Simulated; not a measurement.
The numbers below are computed, except where a source is named.
Correlation energies from several functionals, in hartree. Species: Lu+ [Xe] 4f14 6s2; Sb3+ [Kr] 4d10 5s2; Fr [Rn] 7s1; Cs [Xe] 6s1. Level of theory: non-relativistic Kohn-Sham, PBE, spin-polarised, spherical densities, point nucleus (a radial shooting solver on a logarithmic mesh with Libxc functionals). Every spin shell is full or empty, so the densities are truly spherical. Functionals are evaluated on that one density, not self-consistently.

functional,Lu+,Sb3+,Fr,Cs
PW92,-7.1834,-4.7277,-9.0781,-5.2580
VWN5,-7.2133,-4.7484,-9.1140,-5.2803
PBEsol,-4.6786,-2.9672,-6.0040,-3.3409
LYP,-3.7666,-2.4954,-4.7038,-2.7802
P86,-4.6967,-2.9733,-6.0369,-3.3563
OP (B88),-3.6782,-2.4266,-4.6133,-2.6994
SCAN,-4.2345,-2.6183,-5.3982,-2.9526
Tao-Mo,-4.0674,-2.5366,-5.2494,-2.8573

Timing: 4 timed runs behind this took 0.3 to 0.45 s of wall time each, on one thread (processor not recorded).
